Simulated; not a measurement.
Counterpoise correction, worked out

The pair of CO (SMILES [C-]#[O+], atoms 1–2) and Si2H6 (SMILES [SiH3][SiH3], atoms 3–10), both closed shells, in one local arrangement (a lower one may exist), relaxed at PBE0-D4/def2-TZVP:

C1  (-0.361, -0.347, -3.759)
O2  (0.485, -0.159, -4.474)
Si3  (-0.243, -0.075, -0.111)
Si4  (0.209, 0.200, 2.168)
H5  (-0.003, 1.202, -0.837)
H6  (0.646, -1.120, -0.686)
H7  (-1.658, -0.483, -0.314)
H8  (-0.674, 1.248, 2.747)
H9  (1.625, 0.609, 2.368)
H10  (-0.025, -1.075, 2.898)
(Å)

Program: an electronic-structure code. Basis: def2-TZVPPD. Cores are frozen in the correlated methods.

MP2 total energies in eV:

| system | geometry | basis functions | energy |
| --- | --- | --- | --- |
| pair | pair | all | -18905.73480 |
| CO | as in the pair | all (partner as ghosts) | -3078.69777 |
| Si2H6 | as in the pair | all (partner as ghosts) | -15827.01688 |
| CO | as in the pair | its own | -3078.69221 |
| Si2H6 | as in the pair | its own | -15827.01161 |
| CO | free (PBE0-D4 minimum) | its own | -3078.69230 |
| Si2H6 | free (PBE0-D4 minimum) | its own | -15827.01164 |

Q: Work out the interaction energy with and without the counterpoise correction, the superposition error, and the binding energy from the relaxed fragments.

A: Without correction: -18905.73480 − (-3078.69221) − (-15827.01161) = -0.03098 eV.
With correction (each fragment in the whole basis): -18905.73480 − (-3078.69777) − (-15827.01688) = -0.02015 eV = -0.46 kcal/mol.
The superposition error is the difference, 0.01083 eV, 35 % of the uncorrected value: each fragment borrows its partner's functions.
Deformation from the free shapes: 0.00009 eV for CO and 0.00003 eV for Si2H6.
Binding energy from relaxed fragments: -0.02015 + 0.00009 + 0.00003 = -0.02003 eV = -0.46 kcal/mol (electronic, without zero-point energy; negative means bound). For comparison, the corrected interaction energy by CCSD(T) at an estimated basis limit (MP2 extrapolated from triple and quadruple zeta, plus CCSD(T) − MP2 in triple zeta) is -0.026 eV.

No T1 diagnostic of these runs exceeds 0.020.

For scale, one of the runs: CCSD(T)/def2-TZVPPD, 275 basis functions, launched by `dft run in.yaml --threads 4 --pin off --events-out ev --progress --plain --max-ram 9574MiB`. The run took 2.1 min on 4 CPU threads of an Arm Neoverse V1 (shared host), with 7 GiB of host memory at its peak.
